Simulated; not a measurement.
Values are calculated unless marked as measured or tabulated.
Effect of the nuclear size on the lawrencium ion Lr3+, [Rn] 5f14. Level of theory: Dirac Kohn-Sham, PBE, spin-unpolarised, spherical densities, finite nucleus; Fermi nuclear charge, rms radius 5.95 fm (a radial shooting solver on a logarithmic mesh with Libxc functionals). The rms radius is varied about that value; shifts are against it.

rms radius (fm)	total energy shift (eV)	density at nucleus (e/bohr^3)	1s1/2 shift (meV)	2s1/2 shift (meV)	5p1/2 shift (meV)	6s1/2 shift (meV)	6p1/2 shift (meV)	5f7/2 shift (meV)	7s1/2 (empty) shift (meV)
4.8048	-387	1.845e+07	-144000	-27500	-60.5	-106	-9.65	7.72	-16.4
5.5659	-132	1.654e+07	-48900	-9340	-20.6	-36.0	-3.29	2.62	-5.55
5.9465	0	1.574e+07	0.000	0.000	0.000	0.000	0.000	0.000	0.000
6.1487	70.8	1.535e+07	26300	5030	11.1	19.3	1.77	-1.41	2.99
7.3439	501	1.344e+07	186000	35500	79.2	137	12.6	-10.00	21.1

Slopes of the eigenvalues against <r^2> in GHz/fm^2, as finite differences over the two radii next to the reference (eigenvalue slopes, not the field-shift constants of lines): 1s1/2 2670000, 2s1/2 509000, 5p1/2 1120, 6s1/2 1960, 6p1/2 179, 5f7/2 -143, 7s1/2 (empty) 302.

Cost: 5 timed runs behind this took 0.23 s of wall time each, on one thread (processor not recorded).
